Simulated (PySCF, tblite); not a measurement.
Isomers of C5H8P2Si. Method: GFN2-xTB as coded in tblite; computed harmonic values from a numerical Hessian at the method's own geometry, unscaled. Errors from tens to a few hundred cm⁻¹ against measured bands are possible. Modes of hydrogen on silicon can be 10 to 20 % off. One conformer each.

Electronic energies: PBE0/pcSseg-1 single points on the GFN2-xTB geometries (PySCF, gas phase).

| SMILES | electronic energy, lowest = 0 (kcal/mol) |
| --- | --- |
| Cc1cpcpc1[SiH3] | 2.1 |
| Cc1pccpc1[SiH3] | 5.0 |
| Cc1ccpc([SiH3])p1 | 0.0 |

Problem. How do GFN2-xTB zero-point energies change the relative energies?

Solution. 
```csv
SMILES,ZPE (kcal/mol),of it from modes above 1550 cm⁻¹,electronic (kcal/mol),"with ZPE, lowest = 0 (kcal/mol)",lowest mode (cm⁻¹),rings
Cc1ccpc([SiH3])p1,67.0,31.1,0.0,0.0,12,1
Cc1cpcpc1[SiH3],67.3,31.1,2.1,2.4,68,1
Cc1pccpc1[SiH3],67.1,31.1,5.0,5.2,77,1
```

The zero-point energies span 0.3 kcal/mol, from `Cc1ccpc([SiH3])p1` to `Cc1cpcpc1[SiH3]`. The order is unchanged.

Problem. And how do the electronic energies of GFN2-xTB itself compare?

Solution. `Cc1ccpc([SiH3])p1` 2.5; `Cc1cpcpc1[SiH3]` 0.0; `Cc1pccpc1[SiH3]` 0.5 kcal/mol, lowest = 0. Against the energies above, taken from the same isomer `Cc1ccpc([SiH3])p1`, the largest difference is 7.0 kcal/mol.

Wall-clock times with 16 atoms in the input, where recorded: PBE0/pcSseg-1 NMR shielding in PySCF (3 runs), 31 to 97 s each. They ran on one thread of Arm Neoverse V1 (where recorded). Some hosts were shared with other jobs, which can slow a run.
